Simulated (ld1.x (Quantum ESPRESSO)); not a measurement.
Scattering properties, TM potential for hydrogen

- Element: hydrogen
- Generator: ld1.x (Quantum ESPRESSO) 7.5
- Type: norm-conserving Troullier–Martins (Kleinman–Bylander form)
- Functional: PW91
- Relativity: scalar-relativistic
- Frozen core: none
- Valence charge: 1
- Reference configuration: 1s0.5 (charge +0.5)
- Partial waves: 2p channel at 0.3 Ry: rc 0.92 bohr; 1s (bound): rc 1.05 bohr
- Local potential: the s channel
- Core correction: none

The phase is arctan(r·u′/u) with u = r·R(r), unwrapped; energies in Ry, scanned from -3 to 5 Ry. A pole is an energy at which the radial function vanishes at the test radius. The pseudo phase is shifted by a multiple of π to meet the all-electron one at the reference energy, and phase errors are pseudo minus all-electron; the curves can meet again beyond the range given. Levels narrower than the energy grid can be missing from the lists of poles.

```tsv
channel	radius (bohr)	reference energy (Ry)	poles, all-electron	poles, pseudo	unbroken range about the reference energy with phases within 0.05 rad	phase error 1 Ry above the reference energy (rad)
s	1.16	-0.94	2.90	2.95	the whole range	+0.001
p	1.16	0.30	none	none	the whole range	-0.000
```

Phases in the p channel:

```
E (Ry)  all-electron  pseudo
 -3.00         1.151   1.150
 -2.52         1.129   1.128
 -2.04         1.104   1.103
 -1.56         1.075   1.074
 -1.08         1.041   1.041
 -0.60         1.000   1.000
 -0.12         0.952   0.952
  0.36         0.893   0.893
  0.84         0.820   0.820
  1.32         0.728   0.728
  1.80         0.610   0.609
  2.28         0.459   0.457
  2.76         0.269   0.264
  3.24         0.040   0.030
  3.72        -0.213  -0.227
  4.20        -0.459  -0.477
  4.68        -0.675  -0.696
```

Timing: the calculation behind this took 0.26 s (wall time) on one thread (processor not recorded).
